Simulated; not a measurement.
Abridged output of a molecular run:

```
Functional definition: HF
1413 factors; integrals over basis functions are off by at most 1.8e-3 eV
mean field evaluation 1: about -62076.8358 eV, gradient 4.8e1 eV
mean field evaluation 2: about -62076.9477 eV, gradient 4.8e1 eV
mean field evaluation 4: about -62081.8003 eV, gradient 4.2e0 eV
mean field evaluation 8: about -62081.8693 eV, gradient 2.7e-1 eV
mean field evaluation 16: about -62081.8700 eV, gradient 2.3e-6 eV
mean field -62081.87003700 eV, -2281.4666432568 hartree, gradient 2.3e-6 eV, S^2 0.000000; 0 other end points of the search recorded, 0 dependent functions left out
16 core orbitals not correlated: weight in the atoms' cores, before any rotation towards them, 1.000 or more for the frozen orbitals, at most 0.000 for the correlated occupied ones
reference -62081.87003700 eV, -2281.4666432568 hartree; 16, 16 occupied and 204, 204 virtual orbitals, 1413 factors
second order -20.00629829 eV of doubles, -0.00000000 eV of singles
cycle   1  -19.97020312 eV  change    3.6e-2 eV  update   1.2e-1
cycle   2  -20.60340278 eV  change   -6.3e-1 eV  update   3.6e-2
cycle   3  -20.73851471 eV  change   -1.4e-1 eV  update   1.9e-2
cycle   4  -20.72574063 eV  change    1.3e-2 eV  update   4.9e-3
cycle   5  -20.72360438 eV  change    2.1e-3 eV  update   2.7e-3
cycle   6  -20.72445179 eV  change   -8.5e-4 eV  update   8.5e-4
cycle   7  -20.72420678 eV  change    2.5e-4 eV  update   3.8e-4
cycle   8  -20.72410860 eV  change    9.8e-5 eV  update   1.4e-4
cycle   9  -20.72414096 eV  change   -3.2e-5 eV  update   5.2e-5
cycle  10  -20.72417047 eV  change   -3.0e-5 eV  update   1.9e-5
perturbative correction -0.79276093 eV, -0.0291334267 hartree
Total energy: -62103.38696839 eV, -2282.2573759009 hartree
```

Its atoms:

```xyz
10

O    -1.072    1.026   -2.028
Ga   -0.560    1.358   -0.341
C     0.800    0.188    0.446
Al    0.176   -1.589    0.901
H    -0.615    0.294   -2.446
H    -1.318    2.550    0.315
H     1.200    0.701    1.327
H     1.586    0.094   -0.313
H     0.192   -2.722   -0.212
H    -0.390   -1.899    2.352
```

Question: Which basis set was used?
A. def2-QZVPP
B. cc-pV(Q+d)Z
C. def2-TZVPPD
D. def2-TZVPP

Answer: D. It gives 236 functions.

Question: Write the keys of the input that set method, charge and spin (a neutral closed shell needs none for the last two).

Answer: 
```yaml
correlation: {method: ccsd_t}
```

Wall time of a run on this molecule (10 atoms): CCSD(T)/def2-TZVPP single point, 3.2 min. It ran on 4 threads of Arm Neoverse N1. The host was shared, and the program was a development build.
